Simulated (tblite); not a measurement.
C5H3N2O (doublet state).
InChI=1S/C5H3N2O/c6-1-4-3-8-5(4)2-7/h3-5H/t4-,5+/m1/s1

Level: GFN2-xTB in tblite, geometry and Hessian alike; calculated harmonic values, unscaled, isolated species. Errors from tens to a few hundred cm⁻¹ against measured bands are possible. Open shells enter through the occupations alone, without spin polarisation, and single modes of such species can be off by tens of per cent.

Harmonic wavenumbers (cm⁻¹): 77.0, 134.7, 161.2, 196.2, 304.3, 466.2, 484.4, 512.0, 555.4, 597.3, 758.4, 949.0, 971.4, 992.6, 1025.3, 1066.9, 1092.8, 1128.4, 1154.3, 1201.6, 1252.7, 1271.9, 2388.9, 2408.1, 2916.4, 2922.8, 3135.2.

A = 4334, B = 1481, C = 1220 MHz; mass 107.025 u (most abundant isotopes); point group C1, symmetry number 1; spin multiplicity 2.

Problem. What is the zero-point energy?

Solution. ½Σν̃ = 15063 cm⁻¹ = 43.07 kcal/mol.

Problem. Give the ideal-gas entropy at 273.15 K and 1 bar in the rigid-rotor, harmonic-oscillator model (classical rotation).

Solution. Translation 39.51, rotation 27.85, vibration 15.38, spin (R ln 2) 1.38: S = 84.1 cal/(mol K).

Problem. And Cp and H(273.15 K) − H(0)?

Solution. Cp = 25.58 cal/(mol K), of which vibrations give 17.63 (their classical limit is 27 R = 53.7); H(273.15 K) − H(0) = 4.53 kcal/mol without the zero-point energy, 2.36 from vibrations.

Problem. Which modes carry the vibrational entropy at 273.15 K?

Solution. 77.0 cm⁻¹: 3.79; 134.7 cm⁻¹: 2.71; 161.2 cm⁻¹: 2.37; 196.2 cm⁻¹: 2.01; 304.3 cm⁻¹: 1.25; 466.2 cm⁻¹: 0.64 cal/(mol K); the other 21 give 2.61 together.

Problem. How do the functions run with temperature in this model?

Solution. 
| T (K) | S (cal/(mol K)) | Cp (cal/(mol K)) | H − H(0) (kcal/mol) | G − H(0) (kcal/mol) | ln q(vib) |
| --- | --- | --- | --- | --- | --- |
| 50 | 56.4 | 10.6 | 0.44 | -2.38 | 0.15 |
| 100 | 65.0 | 14.4 | 1.07 | -5.43 | 0.74 |
| 298.15 | 86.4 | 27.2 | 5.19 | -20.58 | 3.79 |
| 373.15 | 93.0 | 31.6 | 7.40 | -27.31 | 4.99 |
| 500 | 103.1 | 37.6 | 11.81 | -39.77 | 7.01 |
| 750 | 120.0 | 45.4 | 22.27 | -67.74 | 10.82 |
| 1000 | 133.7 | 50.0 | 34.24 | -99.51 | 14.29 |

q(vib) and H(0) count from the zero-point level.

Hindered rotation and anharmonicity are outside this model. The structure is chiral; the term R ln 2 for an equal mix with its mirror image is left out.

The GFN2-xTB harmonic vibrations run behind this (11 atoms in its input) took 0.29 s of wall time on one thread of Intel Xeon at 2.7 GHz, with a peak memory of 0.18 GiB. The host was shared, so the time is rough.
